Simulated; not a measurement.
Species: C$_{3}$H$_{4}$S, charge 0, singlet. C3H4S (SMILES C#CCS), propargyl mercaptan with H-S-C-C anti; all values are for this conformer, not the lower gauche one.
B3LYP-D3(BJ)/def2-TZVP minimum from the program:
```
C
H 1 1.0901
H 1 1.0901 2 108.80
C 1 1.4484 2 110.20 3 120.93
C 4 1.1990 3 151.13 1 178.53
H 5 1.0622 3 161.46 1 179.39
S 1 1.8467 2 109.04 3 -118.83
H 7 1.3443 1 95.58 2 59.34
```

Atomisation energy term by term, kcal/mol (programs: the program). UHF or UKS for unpaired electrons; spin-orbit terms are left out. Cores are frozen in correlated methods. Rows without X2C or -DK are non-relativistic. CBS(X,Y): correlation extrapolated as X^-3, Hartree-Fock from the larger set. A bracket is a step between two methods taken in the basis named. 'core' is core correlation in cc-pwCVTZ (1s frozen past Ne), 'X2C' scalar relativity in cc-pVTZ-DK, both at CCSD(T). Where a partner has so few electrons that a lower coupled-cluster level is exact, that level stands in.

| term | basis | kcal/mol |
|---|---|---|
| Hartree-Fock | cc-pV(Q+d)Z | 544.93 |
| CCSD correlation | CBS(cc-pV(T+d)Z,cc-pV(Q+d)Z) | 195.60 |
| (T) | CBS(cc-pV(T+d)Z,cc-pV(Q+d)Z) | 15.83 |
| CCSDT(Q) - CCSD(T) | cc-pV(D+d)Z | 0.71 |
| core correlation | cc-pwCVTZ | 3.87 |
| scalar relativity | X2C, cc-pVTZ-DK | -0.82 |
| minus zero-point energy | B3LYP-D3(BJ)/def2-TZVP, harmonic | -34.91 |
| sum: D0 |  | 725.2 |
